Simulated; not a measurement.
The numbers below are computed, except where a source is named.
Dy+, configuration [Xe] 4f10 6s1.

Level of theory: scalar-relativistic Kohn-Sham, LDA (Slater exchange, Perdew-Wang correlation), spin-polarised, spherical densities, finite nucleus; open shells are filled with parallel spins first (spin-orbit coupling, left out, can overturn this in heavy ions); Fermi nuclear charge, rms radius 5.2218 fm (a radial shooting solver on a logarithmic mesh with Libxc functionals).

Energy parts (Ry):
| part | energy |
|---|---|
| total | -24296.3118 |
| kinetic | 26201.0103 |
| electron-nucleus | -59439.2699 |
| Hartree | 9452.0564 |
| exchange-correlation | -510.1085 |

Orbitals (lengths in bohr, moments of r in powers of bohr; r(max) is where P^2 peaks):
orbital	occ.	eigenvalue (Ry)	<r^2>	r(max)
1s up	1	-3940.075	0.0006103	0.01339
1s down	1	-3940.074	0.0006103	0.01339
2s up	1	-656.6053	0.009533	0.07610
2s down	1	-656.5998	0.009533	0.07610
2p up	3	-582.9907	0.007712	0.06170
2p down	3	-582.9866	0.007711	0.06170
3s up	1	-146.5190	0.06302	0.2157
3s down	1	-146.4007	0.06297	0.2156
3p up	3	-123.9112	0.06326	0.2118
3p down	3	-123.7937	0.06319	0.2118
3d up	5	-94.73791	0.05291	0.1729
3d down	5	-94.64621	0.05284	0.1728
4s up	1	-29.41096	0.3175	0.4942
4s down	1	-29.16158	0.3176	0.4941
4p up	3	-21.96160	0.3594	0.5161
4p down	3	-21.71550	0.3597	0.5160
4d up	5	-11.80855	0.4320	0.5345
4d down	5	-11.56775	0.4333	0.5345
4f up	7	-0.80647	1.014	0.5375
4f down	3	-0.59794	1.135	0.5395
5s up	1	-4.13948	1.894	1.154
5s down	1	-4.01449	1.923	1.160
5p up	3	-2.39325	2.698	1.318
5p down	3	-2.29624	2.746	1.329
5d up	0	-0.54869	9.109	2.019
5d down	0	-0.48376	9.520	2.036
6s up	1	-0.69482	14.84	3.195
6s down	0	-0.62755	15.57	3.218
6p up	0	-0.42795	24.10	4.085
6p down	0	-0.37524	26.93	4.248

The highest occupied level is 4f down at -8.135 eV. The configuration is held as typed, so some empty levels lie below it. Spin moment in Bohr magnetons: 5. The density falls to 0.001 e/bohr^3 at r = 4.41 bohr.

Time and hardware: the calculation behind this took 0.28 s on one thread (processor not recorded).
